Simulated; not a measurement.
Basis-set series for `C[Se][SiH]([Se]C)[Se]C`. The species carries charge 0 and has multiplicity 1. Geometry: relaxed with PBE0-D4/def2-TZVP. It is one conformer, not always the lowest.

```
atom   x (Å)   y (Å)   z (Å)
  C1  -0.779   2.200   2.243
 Se2  -1.616   0.491   1.773
 Si3   0.127  -0.465   0.689
 Se4  -0.527  -2.473  -0.125
  C5  -1.834  -1.806  -1.419
 Se6   0.817   0.965  -0.935
  C7   2.447  -0.018  -1.391
  H8  -1.540   2.769   2.775
  H9  -0.476   2.733   1.345
 H10   0.076   2.031   2.894
 H11   1.275  -0.773   1.585
 H12  -2.731  -1.469  -0.906
 H13  -2.070  -2.641  -2.076
 H14  -1.391  -0.993  -1.992
 H15   2.899   0.504  -2.233
 H16   2.192  -1.036  -1.679
 H17   3.133  -0.019  -0.547
```

```
functional       basis  functions  energy (Eh)  HOMO (eV)  LUMO (eV)
   PBE0-D4  def2-TZVPP        419  -7613.53749      -6.56      -0.37
   PBE0-D4  def2-QZVPP        808  -7613.70547      -6.57      -0.46
   ωB97M-V  def2-TZVPP        419  -7614.13775      -8.68       1.40
   ωB97M-V  def2-QZVPP        808  -7614.30052      -8.69       1.17
```

Task: Give the rows for def2-SVP. (An estimate is asked.)

Result: Computed: 
| functional | basis | functions | energy (Eh) | HOMO (eV) | LUMO (eV) |
| --- | --- | --- | --- | --- | --- |
| PBE0-D4 | def2-SVP | 206 | -7612.41659 | -6.49 | -0.11 |
| ωB97M-V | def2-SVP | 206 | -7613.01056 | -8.59 | 1.82 |

Positive LUMOs are unbound and depend on the basis. Scalar relativity is left out up to krypton.

Wall-clock times of runs on this molecule (17 atoms): PBE0-D4/def2-TZVPP single point, 3 s; wB97M-V/def2-TZVPP single point, 5.5 s; wB97M-V/def2-QZVPP single point, 13 s; PBE0-D4/def2-TZVP relaxation, 22 s. They ran on one NVIDIA H100 GPU, with 4 threads of AMD EPYC 7R13. The hosts and some GPUs were shared, and the program was a development build.
